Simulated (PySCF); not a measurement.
## Unknown compound

The spectra below were simulated for a compound C6H12OSi.

1H NMR (400 MHz, computed): δ 6.35 (m, 1H), 6.22 (br s, 1H), 5.97 (br s, 1H), 5.54 (m, 1H), 5.47 (m, 1H), 4.98 (s, 2H), 4.60 (d, 2H), 1.88 (s, 3H).

13C{1H} NMR (computed): δ 147.5, 147.3, 135.1, 123.3, 71.7, 24.2.

PySCF calculation with coordinates at the GFN2-xTB level and PBE0/pcSseg-1 with gauge-including orbitals; rapidly exchanging positions averaged, no solvent, non-relativistic Hamiltonian, single conformer.

Shifts are taken against calculated references (same method and geometry level): TMS for 1H (σ = 31.72 ppm) and 13C (σ = 186.93 ppm).

Which candidate is it?
A. C=C(C)[Si@@H]1C[C@@H]1OC
B. C=C[SiH]1CCOCC1
C. C1CC1OC1C[SiH2]C1
D. C=CCO[SiH2]C(=C)C

Results:

D. 

- Rings plus π bonds: 2 (no ring in the answer).
- 6 carbon signals for 6 carbons: no two carbons are equivalent.
- Carbon types of the structure: 1 × C, 1 × CH, 3 × CH2, 1 × CH3, leaving 2 H on heteroatoms.
- δC 147.5: fully substituted alkene carbon; as expected for a trigonal carbon in a double bond.
- δC 147.3: alkene CH; the olefinic region.
- δC 135.1, 123.3: terminal =CH2 carbon; the olefinic region.
- δC 71.7: allylic sp3 CH2 bonded to O; deshielded by the electronegative neighbour.
- δH 1.88: hydrogen on an allylic methyl carbon; allylic position.

The others: C=C(C)[Si@@H]1C[C@@H]1OC has carbons computed at 149.6, 136.7, 67.5, 63.2, 26.8, 6.3, with a different DEPT pattern; C=C[SiH]1CCOCC1 would give 4 carbon signals, not 6; C1CC1OC1C[SiH2]C1 would give 4 carbon signals, not 6.

Shifts are as computed. Against solution values, carbons near 30 ppm lie about +3 ppm off and those near 130 ppm about +5 ppm. Of 1211 compounds with measured shifts, 218 miss one by over three times the rms of a fit or turn the order of signals round; such compounds aren't used in these exercises. No couplings were computed; multiplicities are counted from neighbouring protons, with m where these are inequivalent, close in shift, in a saturated or five-membered ring or joined by F or P, and br s for small geminal =CH2 splittings.

Run times: 4 timed runs behind this (PBE0/pcSseg-1 NMR shielding; inputs of 20 atoms) took 28 s to 2 min of wall time each, on one thread of various Arm Neoverse and Intel Xeon processors (where recorded). Some hosts were shared, so the times are rough.
